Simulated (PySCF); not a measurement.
**Correlation energy of C²⁺ (carbon, charge +2)**

[He] 2s1 2p1, high-spin 3P determinant (an excited configuration). Calculation: PySCF 2.14, in dyall-av3z (15s9p3d2f, 71 functions); the spin-free X2C one-electron Hamiltonian (Gaussian nucleus). Frozen: 1s2; 2 electrons correlated; the 13 highest virtual orbitals of each spin left out.

With two correlated electrons CCSD is exact within the correlated space (frozen core and kept virtual orbitals).

```csv
level,correlation energy (mhartree)
CCSD,-5.16
```

Diagnostics: T1 = 0.0011, D1 = 0.0020, largest double amplitude 0.021.

Question: Is a single reference adequate?

Answer: Yes: T1 lies below 0.03 and no double amplitude reaches 0.07.
